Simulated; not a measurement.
Cost and result up the ladder for Ag(CO)(OMe) (C₂H₃AgO₂) (8 atoms). Total charge 0; singlet. Geometry: B3LYP-D4/def2-SVP.

Cartesian coordinates in Å:
```
Ag 0.8532 -0.7147 -0.6699
C 1.5422 -1.5307 -2.3369
O 1.8961 -1.9771 -3.3157
O 0.2359 0.0611 1.0254
C -0.8792 0.8568 1.2570
H -0.8609 1.8251 0.7080
H -0.9436 1.1136 2.3355
H -1.8438 0.3659 0.9967
```

The program on 4 threads of Arm Neoverse V2 on a shared host. Times are rough, and most runs start from the orbitals of an earlier one. ωB97X-V/def2-TZVP serves as the yardstick here, not as an exact answer. Differences are given only for rows in sets of like size (and for xTB, whose basis is part of the method), since another set adds its own error. Binding counts from free atoms at the same level (Ag doublet, C triplet, O triplet, H doublet; other spins of the atoms weren't run), without zero-point energy or a counterpoise term.

In the def2 sets Ag takes a core potential; there is no spin–orbit coupling. LC-ωPBE has ω = 0.4 bohr⁻¹. Correlated methods freeze 4 core orbitals; core or outer-core shells of Ag are correlated, in sets that lack core-valence functions.

Correlated methods converge slowly with the basis.

```json
{"level": "PBE-D4/def2-SVP", "functions": "102", "wall time": "0.8 s", "binding energy per atom (eV)": "4.17", "difference from ωB97X-V/def2-TZVP (eV)": "–", "remarks": "–"}
{"level": "PBE0-D4/def2-SVP", "functions": "102", "wall time": "1 s", "binding energy per atom (eV)": "3.97", "difference from ωB97X-V/def2-TZVP (eV)": "–", "remarks": "–"}
{"level": "revPBE-D4/def2-TZVP", "functions": "182", "wall time": "1.4 s", "binding energy per atom (eV)": "3.99", "difference from ωB97X-V/def2-TZVP (eV)": "0.04", "remarks": "–"}
{"level": "PBE-D4/def2-TZVP", "functions": "182", "wall time": "1.5 s", "binding energy per atom (eV)": "4.13", "difference from ωB97X-V/def2-TZVP (eV)": "0.18", "remarks": "–"}
{"level": "BHLYP-D4/def2-TZVP", "functions": "182", "wall time": "2 s", "binding energy per atom (eV)": "3.69", "difference from ωB97X-V/def2-TZVP (eV)": "-0.26", "remarks": "–"}
{"level": "CAM-B3LYP-D4/def2-TZVP", "functions": "182", "wall time": "2 s", "binding energy per atom (eV)": "3.95", "difference from ωB97X-V/def2-TZVP (eV)": "0.00", "remarks": "–"}
{"level": "PBE-D4/def2-TZVPD", "functions": "221", "wall time": "2.2 s", "binding energy per atom (eV)": "4.13", "difference from ωB97X-V/def2-TZVP (eV)": "0.18", "remarks": "–"}
{"level": "LC-ωPBE/def2-TZVP", "functions": "182", "wall time": "2.3 s", "binding energy per atom (eV)": "3.95", "difference from ωB97X-V/def2-TZVP (eV)": "0.00", "remarks": "–"}
{"level": "PBE0-D4/def2-TZVP (with forces)", "functions": "182", "wall time": "2.7 s", "binding energy per atom (eV)": "3.93", "difference from ωB97X-V/def2-TZVP (eV)": "-0.02", "remarks": "–"}
{"level": "r2SCAN-D4/def2-TZVP", "functions": "182", "wall time": "2.9 s", "binding energy per atom (eV)": "3.99", "difference from ωB97X-V/def2-TZVP (eV)": "0.04", "remarks": "–"}
{"level": "r2SCANh-D4/def2-TZVP", "functions": "182", "wall time": "3.2 s", "binding energy per atom (eV)": "3.93", "difference from ωB97X-V/def2-TZVP (eV)": "-0.02", "remarks": "–"}
{"level": "r2SCAN-D4/def2-TZVPD", "functions": "221", "wall time": "4.3 s", "binding energy per atom (eV)": "4.00", "difference from ωB97X-V/def2-TZVP (eV)": "0.05", "remarks": "–"}
{"level": "ωB97X-V/def2-TZVP", "functions": "182", "wall time": "6 s", "binding energy per atom (eV)": "3.95", "difference from ωB97X-V/def2-TZVP (eV)": "0.00", "remarks": "–"}
{"level": "CCSD(T)/def2-TZVP", "functions": "182", "wall time": "1.8 min", "binding energy per atom (eV)": "3.84", "difference from ωB97X-V/def2-TZVP (eV)": "-0.11", "remarks": "test for broken spin undecided"}
```
